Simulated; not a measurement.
Species: Fr II. Configuration: [Rn].

All-electron calculation, scalar-relativistic Kohn-Sham, PBEsol, spin-unpolarised, spherical densities, finite nucleus; Fermi nuclear charge, rms radius 5.6951 fm. Program: a radial shooting solver on a logarithmic mesh with Libxc functionals.

Energy parts (eV):
total: -659660.81
kinetic: 758715.02
electron-nucleus: -1656087.91
Hartree: 249181.59
exchange-correlation: -11469.52

Orbitals (lengths in bohr, moments of r in powers of bohr; <r^-3> diverges for s and p1/2):
| orbital | occ. | eigenvalue (eV) | <r> | <r^2> | <r^-3> | <r^4> |
|---|---|---|---|---|---|---|
| 1s | 2 | -101280.6 | 0.01481 | 0.0003058 | - | 2.627e-07 |
| 2s | 2 | -18535.05 | 0.06224 | 0.004602 | - | 0.00003694 |
| 2p | 6 | -15678.90 | 0.05720 | 0.004006 | 37570 | 0.00003195 |
| 3s | 2 | -4576.121 | 0.1605 | 0.02951 | - | 0.001312 |
| 3p | 6 | -3770.734 | 0.1635 | 0.03104 | 8916 | 0.001507 |
| 3d | 10 | -3009.037 | 0.1484 | 0.02576 | 1039 | 0.001158 |
| 4s | 2 | -1110.698 | 0.3503 | 0.1385 | - | 0.02750 |
| 4p | 6 | -846.9336 | 0.3752 | 0.1598 | 2270 | 0.03743 |
| 4d | 10 | -560.5351 | 0.3915 | 0.1765 | 237.7 | 0.04841 |
| 4f | 14 | -249.5661 | 0.3972 | 0.1864 | 51.10 | 0.06424 |
| 5s | 2 | -226.8403 | 0.7499 | 0.6288 | - | 0.5594 |
| 5p | 6 | -148.8221 | 0.8475 | 0.8070 | 486.1 | 0.9435 |
| 5d | 10 | -62.9220 | 1.034 | 1.222 | 38.35 | 2.345 |
| 6s | 2 | -33.7726 | 1.760 | 3.471 | - | 17.71 |
| 6p | 6 | -17.4512 | 2.233 | 5.638 | 61.79 | 49.01 |
| 7s | 0 | -5.8309 | 4.655 | 24.31 | - | 878.4 |

The highest occupied level is 6p at -17.451 eV. For comparison, the ionisation energy in NIST's Atomic Spectra Database is 22 eV (semi-empirical). In exact Kohn-Sham theory the highest level is minus the ionisation energy, but local and semilocal functionals leave it too shallow, through self-interaction and a potential that decays too fast; potentials with the right tail come closer. Summed over all electrons, <r^2> = 65.24 bohr^2, which gives a Langevin (diamagnetic) susceptibility term of -51.7 x 10^-6 cm^3/mol. The density falls to 0.001 e/bohr^3 at r = 4.19 bohr. The electron density at the nucleus is 4.453e+06 e/bohr^3 (large components only).

Beside tabulated values, note that scalar-relativistic runs lack spin-orbit coupling.

Run time: the run behind this took 0.19 s of wall time on one thread (processor not recorded).
